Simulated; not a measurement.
The input (input.yaml):

```yaml
crystal:
  periodic: [false, false, false]
  atoms:
    - { symbol: Sn, position_ang: [-0.130207, -0.161382, -0.092001] }
    - { symbol: H, position_ang: [0.032352, -0.112409, 1.635152] }
    - { symbol: Cl, position_ang: [2.07082, -0.323722, -0.972038] }
    - { symbol: H, position_ang: [-0.854231, 1.239578, -0.742822] }
    - { symbol: H, position_ang: [-0.923864, -1.600212, -0.560311] }
    - { symbol: F, position_ang: [1.101739, 2.17814, 1.469442] }
    - { symbol: H, position_ang: [1.07399, 1.399507, 1.968777] }
basis:
  gaussian: { orbitals: def2-SVP }
hamiltonian:
  xc: b3lyp
relax:
  f_tol: 0.03
  max_steps: 50
```

Run as:

```bash
$ dft run input.yaml --threads 2 --pin off --max-ram 3072MiB --backend cpu --events-out ev --progress --plain --runs-dir out
```

Hardware: 2 threads of AMD EPYC 7R43 64-Core Processor (Zen 3) (shared host).

Problem. Roughly how long does this run take, and how much memory?

Solution. 28 s, with a peak of 0.17 GiB, for 19 ionic steps.
